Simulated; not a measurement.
Values are calculated unless marked as measured or tabulated.
Isoelectronic series with 32 electrons, each ion in its NIST ground configuration. Level of theory: scalar-relativistic Kohn-Sham, PBE, spin-polarised, spherical densities, finite nucleus; open shells are filled with parallel spins first (spin-orbit coupling, left out, can overturn this in heavy ions); Fermi nuclear charge, rms radius of each element as measured or else 0.836 A^(1/3) + 0.57 fm (a radial shooting solver on a logarithmic mesh with Libxc functionals). Total energies (hartree) and orbital eigenvalues (eV) (* marks an orbital that is empty in some or all of the ions):

ion,configuration,E (hartree),4p down*,4p up,4s down
La25+,[Ar] 3d10 4s2 4p2,-8196.2888,-830.1820,-837.5708,-904.6942
Nd28+,[Ar] 3d10 4s2 4p2,-9228.7511,-1006.388,-1014.394,-1093.005
Eu31+,[Ar] 3d10 4s2 4p2,-10329.9866,-1199.125,-1207.747,-1299.392
Dy34+,[Ar] 3d10 4s2 4p2,-11501.7140,-1408.532,-1417.772,-1524.264
Tm37+,[Ar] 3d10 4s2 4p2,-12745.8160,-1634.769,-1644.627,-1768.087
Hf40+,[Ar] 3d10 4s2 4p2,-14064.2433,-1878.013,-1888.491,-2031.372
Re43+,[Ar] 3d10 4s2 4p2,-15459.3855,-2138.457,-2149.557,-2314.720
Pt46+,[Ar] 3d10 4s2 4p2,-16933.6822,-2416.311,-2428.037,-2618.783
Tl49+,[Ar] 3d10 4s2 4p2,-18489.9740,-2711.803,-2724.156,-2944.313
Po52+,[Ar] 3d10 4s2 4p2,-20131.3093,-3025.175,-3038.159,-3292.137
Fr55+,[Ar] 3d10 4s2 4p2,-21861.0990,-3356.689,-3370.307,-3663.191
Th58+,[Ar] 3d10 4s2 4p2,-23683.4579,-3706.621,-3720.877,-4058.573
Np61+,[Ar] 3d10 4s2 4p2,-25603.3372,-4075.263,-4090.160,-4479.582
Cm64+,[Ar] 3d10 4s2 4p2,-27624.7766,-4462.934,-4478.476,-4927.457
Es67+,[Ar] 3d10 4s2 4p2,-29754.1897,-4869.962,-4886.153,-5403.894
No70+,[Ar] 3d10 4s2 4p2,-31997.8199,-5296.702,-5313.546,-5910.667
Db73+,[Ar] 3d10 4s2 4p2,-34363.0781,-5743.526,-5761.028,-6449.853

Timing: 17 timed runs behind this needed 0.16 to 0.19 s of wall time each (median 0.17 s), on one thread (processor not recorded).
